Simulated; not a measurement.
All-electron atom: Hs104+ in [He] 2s2.

Method: scalar-relativistic Kohn-Sham, PBE, spin-polarised, spherical densities, finite nucleus; Fermi nuclear charge, rms radius 5.97 fm (estimated from 0.836 A^(1/3) + 0.57 fm); computed with a radial shooting solver on a logarithmic mesh with Libxc functionals.

Energy parts (Ry):
total: -35821.4624
kinetic: 55492.0570
electron-nucleus: -91765.1682
Hartree: 704.7969
exchange-correlation: -253.1481

Orbitals (lengths in bohr, moments of r in powers of bohr; <r^-3> diverges for s and p1/2):
[
 {"orbital": "1s", "occ.": "2", "eigenvalue (Ry)": "-13988.77", "<r^-3>": "-"},
 {"orbital": "2s", "occ.": "2", "eigenvalue (Ry)": "-3603.194", "<r^-3>": "-"},
 {"orbital": "2p", "occ.": "0", "eigenvalue (Ry)": "-3018.010", "<r^-3>": "106900"},
 {"orbital": "3s", "occ.": "0", "eigenvalue (Ry)": "-1499.577", "<r^-3>": "-"},
 {"orbital": "3d", "occ.": "0", "eigenvalue (Ry)": "-1249.467", "<r^-3>": "3522"}
]

The highest occupied level is 2s at -49024 eV. The density falls to 0.001 e/bohr^3 at r = 0.19 bohr.

Timing: the calculation behind this took 0.06 s (wall time) on one thread (processor not recorded).
